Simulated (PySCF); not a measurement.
Order these species by their calculated properties.

Each SMILES stands for a single optimised conformer of the isolated species, non-relativistic unless stated; the electronic structure was computed with PySCF and density fitting.

Dipoles, sizes and rotational constants follow the conformer. The torsions of the flexible species, by atom-mapped SMILES:
- `[CH2:1]=[CH:2][Si@@H:3]([F:4])[O:5][SiH3:6]`: C1–C2–Si3–F4 -126°, C2–Si3–O5–Si6 -30°
- `[CH3:1][CH:2]([CH3:3])[SiH2:4][S:5][SiH3:6]`: C1–C2–Si4–S5 180°, C2–Si4–S5–Si6 -171°
- `[CH3:1][SiH2:2][Si@@H:3]([F:4])[CH:5]=[O:6]`: C1–Si2–Si3–F4 -174°, Si2–Si3–C5–O6 57°
- `[Cl:1][c:2]1[p:3][cH:4][o:5][c:6]1[CH:7]1[CH2:8][CH2:9]1`: O5–C6–C7–C8 35°
- `[F:1][CH:2]([F:3])[O:4][C@@H:5]1[CH:6]=[N:7]1`: F1–C2–O4–C5 -165°, C2–O4–C5–C6 125°
- `[O:1]=[S:2](=[O:3])([OH:4])[C@@H:5]1[CH:6]=[CH:7][CH2:8]1`: O1–S2–C5–C6 -88°, H–O4–S2–O1 5°
- `[CH2:1]=[C:2]([CH:3]=[O:4])[S:5]([CH3:6])(=[O:7])=[O:8]`: C1–C2–C3–O4 158°, C1–C2–S5–C6 -121°

The conformers of `CN1[SiH2]CN[Si@H]1C`, `F[Si@H]1CC[SiH2]O1` and `[SiH3]C[C@@H]1CN[SiH2]N1` aren't listed.

Question: Rank by static isotropic polarisability, lowest first (CAM-B3LYP/def2-SVPD at GFN2-xTB geometries).
A. `F[Si@H](C=C)O[SiH3]`
B. `[Si@@H]1(CC[SiH2]O1)F`
C. `CC(C)[SiH2]S[SiH3]`
D. `C[SiH2][Si@@H](F)C=O`
E. `CN1[SiH2]CN[Si@H]1C`

Answer: B (70.2 au), A (74.7 au), D (81.3 au), E (97.9 au), C (112.1 au).

Question: Rank by HOMO energy, highest first (CAM-B3LYP/def2-SVPD at GFN2-xTB geometries).
A. `F[Si@H]1CC[SiH2]O1`
B. `CC(C)[SiH2]S[SiH3]`
C. `CN1[SiH2]CN[Si@H]1C`
D. `C[SiH2][Si@@H](F)C=O`
E. `[SiH3]C[C@@H]1CN[SiH2]N1`

Answer: C (-7.83 eV), E (-8.03 eV), B (-8.42 eV), D (-8.59 eV), A (-9.85 eV).

Question: Rank by HOMO–LUMO gap, lowest first (CAM-B3LYP/def2-SVPD at GFN2-xTB geometries).
A. `CC(C)[SiH2]S[SiH3]`
B. `C[SiH2][Si@@H](F)C=O`
C. `CN1[SiH2]CN[Si@H]1C`
D. `C=C[Si@@H](F)O[SiH3]`
E. `F[Si@H]1CC[SiH2]O1`

Answer: B (7.90 eV), C (9.06 eV), A (9.26 eV), D (10.11 eV), E (10.85 eV).

Question: Rank by smallest rotational constant, lowest first (GFN2-xTB).
A. `O=S(=O)(O)[C@@H]1C=CC1`
B. `S(=O)(C(C=O)=C)(C)=O`
C. `[C@H]1(C=N1)OC(F)F`
D. `O=C[Si@@H]([SiH2]C)F`
E. `C=C[Si@@H](F)O[SiH3]`
F. `Clc1pcoc1C1CC1`

Answer: F (0.667 GHz), D (1.081 GHz), E (1.156 GHz), B (1.317 GHz), A (1.391 GHz), C (1.507 GHz).

By how much do the two ends of that ranking differ?

By 0.840 GHz, between `FC(F)O[C@@H]1C=N1` and `Clc1pcoc1C1CC1`.

Question: Rank by lowest triplet excitation (Tamm–Dancoff), lowest first (TDA CAM-B3LYP/def2-SVPD at GFN2-xTB geometries).
A. `C[SiH2][Si@@H](F)C=O`
B. `C1C[SiH2]O[Si@H]1F`
C. `CN1[SiH2]CN[Si@H]1C`
D. `C=C[Si@@H](F)O[SiH3]`

Answer: A (2.49 eV), D (4.33 eV), C (5.66 eV), B (7.14 eV).

By how much do the two ends of that ranking differ?

By 4.65 eV, between `F[Si@H]1CC[SiH2]O1` and `C[SiH2][Si@@H](F)C=O`.

Question: Rank by lowest singlet excitation, highest first (TDDFT CAM-B3LYP/def2-SVPD at GFN2-xTB geometries).
A. `F[Si@H]1CC[SiH2]O1`
B. `C[SiH2][Si@@H](F)C=O`
C. `CN1[SiH2]CN[Si@H]1C`
D. `CC(C)[SiH2]S[SiH3]`
E. `C=C[Si@@H](F)O[SiH3]`

Answer: A (7.51 eV), E (6.59 eV), D (6.06 eV), C (5.90 eV), B (3.17 eV).

Give the two extremes of that set as wavelengths.

`C[SiH2][Si@@H](F)C=O`: 392 nm; `F[Si@H]1CC[SiH2]O1`: 165 nm.

Timing: 10 timed runs behind this (inputs of 10 to 19 atoms) took 25 s to 1.9 min of wall time each (median 53 s), on one thread of various Arm Neoverse and Intel Xeon processors (where recorded). Among them: TDDFT B3LYP/def2-SVPD (15 atoms), 42 s; TDDFT CAM-B3LYP/def2-SVPD (6 runs, 13 to 19 atoms), 25 s to 1.9 min each. Each time covers all that its run computed. Some hosts were shared with other jobs.
